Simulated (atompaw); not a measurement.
## Pseudopotential generation for europium: PAW (atompaw), LDA (PW92), scalar-relativistic.

```json
{
 "Element": "Eu (Z = 63)",
 "Generator": "atompaw 4.2.0.5",
 "Type": "PAW",
 "Functional": "LDA (PW92)",
 "Relativity": "scalar-relativistic",
 "Frozen core": "[Kr] 4d10 4f6",
 "Valence charge": "11",
 "Reference configuration": "5s2 5p6 5d2 6s1 6p0",
 "Partial waves": "5s (bound); 6s (bound); 5p (bound); 6p (bound, empty); 5d (bound); 5d channel at 0.45 Ry",
 "Local potential": "troulliermartins scheme with l = 3 at 0 Ry, radius 2.45 bohr",
 "Core correction": "smooth core density matched at 1.50 bohr",
 "Augmentation charge": "besselshape compensation charge, radius 2.30 bohr; PAW radius 3.00 bohr; waves and projectors: bloechl"
}
```

Problem. Does the generator finish with these settings?

Solution. No. atompaw 4.2.0.5 stopped with "atompaw: terminating projector 1000": the iteration for the Blöchl projector did not settle.

The atompaw run behind this lasted 9.1 s of wall time on one thread (processor not recorded).
